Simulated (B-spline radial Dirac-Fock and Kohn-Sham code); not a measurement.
**Binding energies of Tc⁵⁺**

System: technetium as Tc⁵⁺, configuration [Kr] 4d2, inside a Watson sphere of charge -5 and radius 2.7 Å (a model of the Madelung potential; inside it an electron's potential energy is raised by 26.7 eV); nuclear rms radius 4.4112 fm (A = 97).

Method: Dirac-Fock ΔSCF + Breit + QED. Computed with a B-spline atomic structure program. No correlation. Energies are counted from the vacuum level.

All terms are in eV, carry their sign (relaxation lowers the binding energy) and add up to the binding energy; ⟨r⟩ is the mean radius of the orbital in the initial state.

```
  subshell  −ε (Koopmans)  relaxation   Breit     QED  binding energy  ⟨r⟩ (bohr)
    K (1s)        21214.5      -55.38  -39.17  -19.56         21100.4       0.034
   L1 (2s)         3138.4      -26.85   -3.34   -2.29          3106.0       0.149
L2 (2p1/2)         2887.2      -29.81   -5.71    0.22          2851.9       0.127
L3 (2p3/2)         2768.3      -29.02   -3.77   -0.02          2735.5       0.132
   M1 (3s)          612.7       -8.27   -0.42   -0.43           603.5       0.412
M2 (3p1/2)          514.7       -8.53   -0.77    0.04           505.4       0.407
M3 (3p3/2)          494.1       -8.24   -0.44    0.00           485.4       0.417
M4 (3d3/2)          321.8       -9.27   -0.17    0.04           312.4       0.396
M5 (3d5/2)          317.8       -9.14   -0.03    0.03           308.7       0.399
   N1 (4s)          125.7       -1.29   -0.06   -0.07           124.2       1.039
N2 (4p1/2)          92.79       -1.17   -0.10    0.01           91.52       1.113
N3 (4p3/2)          89.45       -1.11   -0.05    0.00           88.29       1.137
 N4,5 (4d)          44.96       -0.62    0.01    0.01           44.35       1.383
```

For the deepest level, K (1s), the Breit terms make up -0.186 % of the binding energy, QED -0.093 % and orbital relaxation -0.262 %.

Spin-orbit splittings: 2p 116.5 eV, 3p 20.05 eV, 3d 3.66 eV, 4p 3.23 eV.
